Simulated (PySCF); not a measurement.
# From a computed spectrum to the compound

A species of 11 atoms with charge 2 has these harmonic modes (PBE0, small Gaussian bases with core potentials, PySCF 2.14.0):

| cm⁻¹ | km/mol | symmetry |
| --- | --- | --- |
| 281 | 1.5 | e1 |
| 281 | 1.5 | e1 |
| 334 | 2.5 | a1 |
| 573 | 0.0 | e2 |
| 573 | 0.0 | e2 |
| 845 | 0.0 | e2 |
| 845 | 0.0 | e2 |
| 875 | 126.2 | a1 |
| 894 | 7.1 | e1 |
| 894 | 7.1 | e1 |
| 960 | 0.0 | e2 |
| 960 | 0.0 | e2 |
| 1033 | 19.3 | e1 |
| 1033 | 19.3 | e1 |
| 1080 | 0.0 | e2 |
| 1080 | 0.0 | e2 |
| 1148 | 5.6 | a1 |
| 1270 | 0.0 | a2 |
| 1424 | 0.0 | e2 |
| 1424 | 0.0 | e2 |
| 1467 | 24.1 | e1 |
| 1467 | 24.1 | e1 |
| 3211 | 0.0 | e2 |
| 3211 | 0.0 | e2 |
| 3221 | 97.2 | e1 |
| 3221 | 97.2 | e1 |
| 3232 | 11.5 | a1 |

Problem. Which species is it, and in which structure?

Solution. [Er(Cp)]2+ (singlet in the valence; each metal's 4f electrons, 11 of them, lie in its core potential, out of spins and levels):
```xyz
11

Er    0.0000    0.0000   -0.6088
C     1.2112    0.0000    1.5500
C     0.3743    1.1519    1.5500
C    -0.9799    0.7119    1.5500
C    -0.9799   -0.7119    1.5500
C     0.3743   -1.1519    1.5500
H     2.3060    0.0000    1.5920
H     0.7126    2.1932    1.5920
H    -1.8656    1.3555    1.5920
H    -1.8656   -1.3555    1.5920
H     0.7126   -2.1932    1.5920
```
Ideal gas at 298.15 K and 1 bar: S = 318.1 J/(mol K), Cp = 86.9 J/(mol K), H − H(0 K) = 15.7 kJ/mol (rigid rotor, harmonic modes, spin degeneracy alone, that of the 4f electrons in the core included). An lcecp potential fixes the number of 4f electrons, so in runs with it no electron can move into or out of that shell.
 Other answers can fit too; this one was computed.

Cost: the PySCF run behind this (11 atoms in its input) took 2 min of wall time on 2 threads of Intel Xeon Platinum 8259CL (Skylake/Cascade Lake). The host was shared with other jobs, which can slow a run.
